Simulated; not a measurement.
Relaxation of CH$_{8}$AlB$_{2}$N (13 atoms, charge 0, multiplicity 1), to a largest force component of 0.02 eV/Å in at most 40 steps.

Computed with an electronic-structure code, RKS PBE/STO-3G.

```xyz
13
Properties=species:S:1:pos:R:3:forces:R:3
B -1.346 0.445 1.162 0.05 3.09 -1.75
C -0.445 0.218 -0.093 0.92 -1.04 1.08
Al 0.628 1.842 -0.470 2.72 -0.22 1.98
B 0.589 -1.006 0.203 -2.28 0.21 -1.93
N 0.531 -2.232 -0.736 2.71 1.25 2.03
H -0.922 0.592 2.230 0.33 -0.74 0.77
H -2.375 1.083 0.971 0.37 -1.38 0.13
H -1.023 0.025 -0.994 -0.45 -0.09 -0.79
H 1.410 2.537 0.823 -1.56 -0.66 -1.86
H 1.461 1.897 -1.815 -1.27 0.07 0.70
H 1.236 -0.989 1.157 0.69 -0.10 0.83
H -0.425 -2.597 -0.729 -1.73 -0.58 -0.28
H 0.704 -1.851 -1.694 -0.51 0.20 -0.93
```

Question: Where does it end, and by what steps?

Answer: The run converged. Limits of this set-up: minimal basis. After 19 steps the energy has fallen by 2.899 eV; H12 moved furthest, 1.46 Å.

```tsv
step	energy less start (eV)	largest force component (eV/Å)	accepted
0	0.0000	3.088	yes
1	-1.0924	0.959	yes
2	-1.4231	0.792	yes
3	-1.6272	1.959	yes
4	-1.9366	1.962	yes
5	-2.2483	1.643	yes
6	-2.5228	1.165	yes
7	-2.7225	0.664	yes
8	-2.8321	0.748	yes
9	-2.8032	0.887	no
10	-2.8743	0.281	yes
11	-2.8921	0.167	yes
12	-2.8935	0.114	yes
13	-2.8979	0.034	yes
14	-2.8984	0.024	yes
15	-2.8986	0.044	yes
16	-2.8990	0.050	yes
17	-2.8992	0.030	yes
18	-2.8992	0.048	no
19	-2.8992	0.011	yes
```

```xyz
13
Properties=species:S:1:pos:R:3
B -1.341 0.799 0.996
C -0.574 0.249 -0.184
Al 0.849 1.587 -0.225
B 0.365 -0.968 0.118
N 0.429 -2.059 -0.755
H -0.885 0.777 2.084
H -2.394 1.314 0.847
H -1.098 0.216 -1.156
H 1.582 2.034 1.014
H 1.189 2.099 -1.606
H 1.053 -1.012 1.076
H 0.993 -2.921 -0.571
H -0.149 -2.149 -1.623
```

Run time: 2.2 min on 1 thread of Intel(R) Xeon(R) Processor @ 2.50GHz (Skylake/Cascade Lake), on a shared host, peak memory 0.14 GiB.
